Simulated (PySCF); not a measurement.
## Dipole moment and polarisability of `C=C([SiH2]/N=C/C)C1CC1`

Species: C7H13NSi.
SMILES with atom numbers: `[CH2:1]=[C:2]([SiH2:3]/[N:4]=[CH:5]/[CH3:6])[CH:7]1[CH2:8][CH2:9]1` (hydrogens: H10, H11 on C1; H12, H13 on Si3; H14 on C5; H15, H16, H17 on C6; H18 on C7; H19, H20 on C8; H21, H22 on C9)

Geometry (PBE0-D3(BJ)/def2-SVP, Å), atoms numbered from 1 in this order:
```
atom  x, y, z in Å
C1     0.3900   -1.7314    0.8370
C2     0.9192   -0.5863    0.3761
Si3   -0.2807    0.7770   -0.1143
N4    -1.9078    0.2119    0.2113
C5    -2.8443    0.2086   -0.6406
C6    -4.2239   -0.2762   -0.3400
C7     2.3892   -0.4191    0.2525
C8     3.0118    0.5038   -0.7661
C9     3.0720    0.8588    0.6826
H10    1.0266   -2.5774    1.1247
H11   -0.6901   -1.8566    0.9530
H12   -0.0567    2.0171    0.6904
H13   -0.1187    1.1430   -1.5650
H14   -2.6994    0.5710   -1.6858
H15   -4.9565    0.5285   -0.5187
H16   -4.2927   -0.6157    0.7018
H17   -4.4934   -1.1009   -1.0207
H18    2.9515   -1.3369    0.4585
H19    2.3450    1.0789   -1.4146
H20    3.9248    0.1647   -1.2620
H21    2.4417    1.6760    1.0436
H22    4.0262    0.7659    1.2075
```

Level: PBE0/def2-SVPD (PySCF), static field, nuclei fixed, core orbitals frozen in the response. The polarisability tensor in these axes (au):

```
x   149.72  10.58   5.80
y    10.58 111.16  -9.08
z     5.80  -9.08  99.15
```

**Question.** Give the principal values, the mean and the anisotropy Δα = √{½[(α1 − α2)² + (α2 − α3)² + (α1 − α3)²]}.

**Answer.** Principal values 92.42, 114.95 and 152.66 au; mean 120.01 au = 17.78 Å³ = 19.79 × 10⁻⁴⁰ C²·m²/J; Δα = 52.72 au (44 % of the mean).

**Question.** What is the dipole moment, and where does it point?

**Answer.** (-0.59, -0.25, -1.14) D, 1.31 D in size, pointing from the negative to the positive side. Measured along this direction, the outermost atoms are H22 at the negative end and H17 at the positive end.

**Question.** Orientational against electronic polarisability at 273 K (dilute gas, rigid molecules)?

**Answer.** In Gaussian units μ²/3kT = 15.18 Å³ against 17.78 Å³, a ratio of 0.85; the Debye molar polarisation (4π/3)N_A(α + μ²/3kT) is 83.1 cm³/mol, leaving out the vibrational part.

**Question.** What depolarisation ratio follows for Rayleigh scattering of linearly polarised light, taking the static tensor?

**Answer.** ρ = 3Δα²/(45ᾱ² + 4Δα²) = 8337.3/(648106 + 11116.3) = 0.0126.

**Question.** Give the principal axes and the span of the nuclei along them.

**Answer.** Largest value along (0.97, 0.23, 0.07), where the nuclei span 8.88 Å; middle along (-0.16, 0.83, -0.54), 4.72 Å; least along (-0.18, 0.51, 0.84), 3.30 Å. The response follows the extents in order.

**Question.** Form Σ f/ω² (atomic units) for the 10 lowest TDDFT singlets, given as eV and f, and set it beside the mean polarisability, which is this sum over all singlets: 4.38, 0.0002; 5.40, 0.0019; 5.89, 0.0009; 6.34, 0.1457; 6.45, 0.1449; 6.51, 0.0023; 6.76, 0.0136; 6.84, 0.0879; 6.85, 0.0932; 7.06, 0.0043.

**Answer.** They add up to 8.52 au, 7.1 % of the 120.01 au; the largest single term is 2.68 au, from the state at 6.34 eV. Terms in order: 0.01, 0.05, 0.02, 2.68, 2.58, 0.04, 0.22, 1.39, 1.47, 0.06 au. Higher excitations give the rest. The strengths listed sum to 0.495.

Geometry: PBE0-D3(BJ)/def2-SVP, one conformer, isolated molecule.

Run time: the TDDFT PBE0/def2-SVPD run behind this (22 atoms in its input) took 9.5 min on one thread of Arm Neoverse N1, with a peak memory of 1.2 GiB. The host was shared with other jobs, which can slow a run.
